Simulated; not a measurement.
Es+, configuration [Rn] 5f11 7s1 (the NIST ground configuration).

Calculated with a radial shooting solver on a logarithmic mesh with Libxc functionals: Dirac Kohn-Sham, PBE, spin-unpolarised, spherical densities, finite nucleus; open shells fill j = l - 1/2 first; Fermi nuclear charge, rms radius 5.85 fm (estimated from 0.836 A^(1/3) + 0.57 fm).

Energy parts (eV):
part                       energy
total                  -924355.26
kinetic                1181312.67
electron-nucleus      -2431365.72
Hartree                 340660.40
exchange-correlation    -14962.60

Orbitals (lengths in bohr, moments of r in powers of bohr; <r^-3> diverges for s and p1/2; r(max) is where P^2 peaks; r(90%) holds 90 % of the orbital's charge):
| orbital | occ. | eigenvalue (eV) | <r^-3> | r(max) | <r^2> | r(90%) |
|---|---|---|---|---|---|---|
| 1s1/2 | 2 | -138593.2 | - | 0.007067 | 0.0002116 | 0.0228 |
| 2s1/2 | 2 | -26638.61 | - | 0.04325 | 0.003076 | 0.0801 |
| 2p1/2 | 2 | -25791.74 | - | 0.03013 | 0.002077 | 0.0689 |
| 2p3/2 | 4 | -20242.76 | 46290 | 0.04002 | 0.003233 | 0.0838 |
| 3s1/2 | 2 | -6882.149 | - | 0.1226 | 0.01996 | 0.195 |
| 3p1/2 | 2 | -6486.288 | - | 0.1129 | 0.01776 | 0.187 |
| 3p3/2 | 4 | -5183.350 | 11860 | 0.1323 | 0.02379 | 0.214 |
| 3d3/2 | 4 | -4558.047 | 2127 | 0.1011 | 0.01768 | 0.191 |
| 3d5/2 | 6 | -4305.729 | 1562 | 0.1062 | 0.01926 | 0.198 |
| 4s1/2 | 2 | -1829.418 | - | 0.2720 | 0.09117 | 0.407 |
| 4p1/2 | 2 | -1645.119 | - | 0.2671 | 0.08997 | 0.407 |
| 4p3/2 | 4 | -1293.065 | 3260 | 0.3039 | 0.1158 | 0.461 |
| 4d3/2 | 4 | -1001.204 | 557.5 | 0.2906 | 0.1130 | 0.463 |
| 4d5/2 | 6 | -938.3414 | 397.4 | 0.3008 | 0.1209 | 0.478 |
| 4f5/2 | 6 | -553.7826 | 102.5 | 0.2516 | 0.1100 | 0.473 |
| 4f7/2 | 8 | -536.4368 | 94.94 | 0.2559 | 0.1137 | 0.480 |
| 5s1/2 | 2 | -422.4644 | - | 0.5545 | 0.3748 | 0.816 |
| 5p1/2 | 2 | -346.6911 | - | 0.5660 | 0.3999 | 0.848 |
| 5p3/2 | 4 | -256.4412 | 830.5 | 0.6397 | 0.5156 | 0.963 |
| 5d3/2 | 4 | -145.3273 | 121.2 | 0.6785 | 0.6271 | 1.08 |
| 5d5/2 | 6 | -131.9497 | 84.70 | 0.7017 | 0.6753 | 1.12 |
| 5f5/2 | 6 | -11.9727 | 11.15 | 0.8403 | 1.610 | 1.84 |
| 5f7/2 | 5 | -10.1941 | 9.892 | 0.8584 | 1.769 | 1.94 |
| 6s1/2 | 2 | -64.2226 | - | 1.167 | 1.838 | 1.83 |
| 6p1/2 | 2 | -41.8809 | - | 1.266 | 2.310 | 2.07 |
| 6p3/2 | 4 | -28.1589 | 115.7 | 1.485 | 3.319 | 2.50 |
| 6d3/2 | 0 | -6.7265 | 5.799 | 2.160 | 10.20 | 4.64 |
| 6d5/2 | 0 | -6.1278 | 3.622 | 2.321 | 11.76 | 4.99 |
| 7s1/2 | 1 | -9.4449 | - | 3.073 | 14.15 | 5.16 |
| 7p1/2 | 0 | -5.9719 | - | 3.814 | 22.28 | 6.51 |
| 7p3/2 | 0 | -4.8977 | 9.768 | 4.522 | 29.99 | 7.50 |

The highest occupied level is 7s1/2 at -9.445 eV. The density falls to 0.001 e/bohr^3 at r = 4.39 bohr. For comparison, the ionisation energy in NIST's Atomic Spectra Database is 12.2 eV (semi-empirical). In exact Kohn-Sham theory the highest level is minus the ionisation energy, but local and semilocal functionals leave it too shallow, through self-interaction and a potential that decays too fast; potentials with the right tail come closer.

Beside tabulated values, note that spin-unpolarised runs miss the spin-polarisation part of the exchange energy of open shells.

Run time: the run behind this took 0.2 s (wall time) on one thread (processor not recorded).
